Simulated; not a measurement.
An input meant for the cluster SiSn2⁻ (charge -1, doublet).

```yaml
crystal:
  periodic: [false, false, false]
  atoms:
    - {symbol: Si, position_ang: [1.104078, -0.616792, 0.171674]}
    - {symbol: Sn, position_ang: [-1.007659, -0.882675, -0.490621]}
    - {symbol: Sn, position_ang: [-0.261952, 1.518135, 0.565264]}
basis:
  gaussian: {orbitals: def2-SVPD}
total_charge: -1
magnetization: {spin_polarized: true, initial_magnetization: 1}
hamiltonian: {xc: {name: B2GP-PLYP}}
accuracy: high
scf: {lower_state_search: full}
relax: {f_tol: 0.001, max_steps: 2}
```

```sh
$ dft run in.yaml --threads 4 --pin off --events-out ev --progress --plain --max-ram 3916MiB
```

Output, abridged:

```
Functional definition: B2GP-PLYP
1990 factors; integrals over basis functions are off by at most 2.1e-9 eV
mean field evaluation 1: about -19511.0318 eV, gradient 7.1e0 eV
mean field evaluation 2: about -19511.1544 eV, gradient 7.3e0 eV
mean field evaluation 4: about -19511.7138 eV, gradient 1.1e0 eV
mean field evaluation 8: about -19511.7433 eV, gradient 1.5e-1 eV
mean field evaluation 16: about -19511.7464 eV, gradient 8.8e-3 eV
mean field evaluation 32: about -19511.7464 eV, gradient 4.4e-5 eV
mean field evaluation 64: about -19511.7460 eV, gradient 9.1e-2 eV
mean field evaluation 96: about -19511.7464 eV, gradient 5.4e-3 eV
mean field evaluation 128: about -19491.3834 eV, gradient 7.3e1 eV
mean field evaluation 160: about -19511.7428 eV, gradient 1.5e-1 eV
mean field evaluation 192: about -19511.7464 eV, gradient 1.7e-6 eV
mean field -19511.74642928 eV, -717.0434557394 hartree, gradient 6.7e-8 eV, S^2 0.771122; 9 other end points of the search recorded, 0 dependent functions left out
13 core orbitals not correlated: weight in the atoms' cores, before any rotation towards them, 1.000 or more for the frozen orbitals, at most 0.000 for the correlated occupied ones
reference -19511.74644238 eV, -717.0434562207 hartree; 17, 16 occupied and 58, 59 virtual orbitals, 1990 factors
second order -9.73620150 eV of doubles, -0.00000000 eV of singles
relax step   1: F+E_penalty+E_count = -19515.25146182 eV  Δ(F+E_penalty+E_count) = +0.000e0 eV  max|allowed force component| = 4.734e0 eV/Å  Δτ_max = 0.0000 Å  (292 SCF iters, accepted)
1993 factors; integrals over basis functions are off by at most 2.6e-9 eV
mean field -19512.36299774 eV, -717.0661142124 hartree, gradient 3.4e-8 eV, S^2 0.785987; 0 other end points of the search recorded, 0 dependent functions left out
13 core orbitals not correlated: weight in the atoms' cores, before any rotation towards them, 1.000 or more for the frozen orbitals, at most 0.000 for the correlated occupied ones
reference -19512.36301123 eV, -717.0661147079 hartree; 17, 16 occupied and 58, 59 virtual orbitals, 1993 factors
second order -9.97202858 eV of doubles, -0.00000000 eV of singles
mean field evaluation 224: about -19512.3630 eV, gradient 3.4e-8 eV
relax step   2: F+E_penalty+E_count = -19515.95292803 eV  Δ(F+E_penalty+E_count) = -7.015e-1 eV  max|allowed force component| = 5.904e-1 eV/Å  Δτ_max = 0.1947 Å  (123 SCF iters, accepted)
Error: geometry relaxation did not converge after 2 steps: max|allowed force component| = 5.90e-1 eV/Å (threshold 1.0e-3). Raise `relax.max_steps` over both its present limit and 2, loosen `relax.f_tol`, or start from a geometry closer to equilibrium. Where this run's directory can be resumed (`checkpoint.write`), a resume goes on for up to `relax.max_steps` more
```

In this input the relaxation is allowed too few steps for its threshold. The SCF steps converged, but the relaxation ran out of steps.

Cost: the calculation behind this (3 atoms in its input) lasted 28 s of wall time on 4 threads of Intel Xeon 6975P-C. The host was shared, and the program was a development build.
